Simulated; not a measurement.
Species: Sn. Configuration: [Kr] 4d10 5s2 5p2. Method: scalar-relativistic Kohn-Sham, PBE, spin-polarised, spherical densities, finite nucleus; open shells are filled with parallel spins first (spin-orbit coupling, left out, can overturn this in heavy ions); Fermi nuclear charge, rms radius 4.6519 fm; computed with a radial shooting solver on a logarithmic mesh with Libxc functionals.

Local quantities along the radius. ELF = 1/(1 + alpha^2) is the electron localisation function; alpha = (tau - tau_W)/tau_unif compares the Pauli kinetic energy density with that of the uniform gas (summed over spins). tau is taken from the large components.

```
   r/bohr * ELF (the largest magnitude, 0.999, reaches the edge; | marks zero)
 0.001007 |                                                      *
 0.001354 |                                                      *
 0.001821 |                                                      *
 0.002448 |                                                      *
 0.003292 |                                                      *
 0.004425 |                                                      *
  0.00595 |                                                      *
 0.007999 |                                                      *
  0.01076 |                                                      *
  0.01446 |                                                     *
  0.01944 |                                                  *
  0.02593 |                                         *
  0.03486 |                      *
  0.04687 |                 *
  0.06301 |                             *
  0.08472 |                                        *
   0.1139 |                                    *
   0.1531 |                  *
   0.2059 |                       *
   0.2768 |                                        *
   0.3722 |                                    *
   0.5004 |          *
   0.6727 |                            *
   0.9045 |                                         *
    1.216 |                              *
    1.635 |               *
    2.198 |                    *
    2.955 |                                    *
    3.973 |                                 *
    5.342 |                *
    7.182 |  *
    9.656 *
```

On this mesh the ELF has minima near r = 0.047, 0.18, 0.50, 1.9 bohr, which separate the shells, and maxima near 0.085 (0.75), 0.32 (0.76), 0.90 (0.76), 3.4 (0.69).

The calculation behind this needed 0.3 s on one thread (processor not recorded).
